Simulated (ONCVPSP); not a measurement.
**What one change does to a pseudopotential (Np, ONCV)**

| Quantity | Value |
| --- | --- |
| Element | Np |
| Generator | ONCVPSP 4.0.1 |
| Type | optimised norm-conserving Vanderbilt (ONCV) |
| Functional | PBE |
| Relativity | scalar-relativistic |
| Frozen core | [Xe] 4f14 5d10 6s2 |
| Valence charge | 13 |
| Reference configuration | 5f4 6p6 6d1 7s1 7p1 |
| Partial waves | 7s: rc 2.95 bohr, ncon 4, nbas 8, qcut 1.8 1/bohr, 2 projectors, debl 1.8 Ha; 6p+7p: rc 3.45 bohr, ncon 4, nbas 7, qcut 4.3 1/bohr, 2 projectors; 6d: rc 4.00 bohr, ncon 5, nbas 10, qcut 4.4 1/bohr, 2 projectors, debl 0.9 Ha; 5f: rc 1.70 bohr, ncon 3, nbas 8, qcut 11.9 1/bohr, 2 projectors, debl 2.7 Ha |
| Local potential | polynomial inside 1.50 bohr (lpopt 5, dvloc0 3 Ha) |
| Core correction | Teter function, fcfact 5, rcfact 1 |

All-electron outer shells of the reference configuration (PBE, scalar-relativistic, ld1.x):

```csv
shell,level (eV),outermost node (bohr),outermost maximum (bohr)
5d,-106.09,0.42,0.78
6s,-51.41,0.76,1.32
6p,-25.44,0.87,1.58
5f,-5.70,0.43,1.02
7s,-5.18,1.71,3.38
6d,-3.37,1.05,2.32
7p,-1.80,2.16,4.79
```

Change: s: qcut 1.5.

Cutoffs: the cutoffs (Ha) at which the residual kinetic energy of the hardest occupied pseudo-wave falls to 1 and 0.1 mHa per electron; they do not see the model core or the augmentation charge, which bear on the density cutoff. Errors are all-electron minus pseudo energies relative to the spin-unpolarised reference configuration.

Task: How do hardness, ghosts and transferability respond?

Result: The potential gets neither clearly harder nor softer (45 Ha and 52 Ha → 45 Ha and 52 Ha); both files keep a bound ghost (s); the lowest positive-energy flag moves from none to s at 54.3 eV; of the 4 tests that both files solve, the error grows in 0 and shrinks in 1 by more than 15 % and 0.3 meV (median size 3.3 → 2.8 meV).

```tsv
quantity	base	changed
cutoff, loose	45 Ha	45 Ha
cutoff, tight	52 Ha	52 Ha
loose cutoff by channel	s 1.9 Ha, p 5.3 Ha, d 5.0 Ha, f 45 Ha	s 3.7 Ha, p 5.3 Ha, d 5.0 Ha, f 45 Ha
bound ghosts	s	s
GHOST(+) flags under 300 eV	none	s at 54.3 eV
error for 5f4 6p6 6d1 7s2 7p0, meV [ΔE -3.28 eV]	-2.1	-1.6
error for 5f4 6p6 6d1 7s1 7p0, meV [ΔE 3.54 eV]	-1.8	-1.8
error for 5f4 6p6 6d1 7s0 7p0, meV [ΔE 15.79 eV]	-4.5	-3.9
error for 5f4 6p6 6d0 7s0 7p0, meV [ΔE 34.14 eV]	+26	+25
s: phases at 3.00 bohr within 0.05 rad from the reference energy up to (Ha; the scan ends near 5)	1.9	1.9
p: phases at 3.51 bohr within 0.05 rad from the reference energy up to (Ha; the scan ends near 5)	1.7	1.7
d: phases at 4.07 bohr within 0.05 rad from the reference energy up to (Ha; the scan ends near 5)	2.2	2.2
f: phases at 1.73 bohr within 0.05 rad from the reference energy up to (Ha; the scan ends near 5)	to the end of the scan	to the end of the scan
rms error of d²Exc/dni dnj with the model core, mHa	3.11	3.11
```

 A true bound ghost makes a file unfit for plane-wave use even where its test errors are small: the radial tests pick states by their node count and pass the ghost by.

The phases are scanned on a grid, which can step over a narrow ghost, so a range of agreement may be shorter than given.

Two timed runs behind this needed 13 s of wall time each, on one thread (processor not recorded).
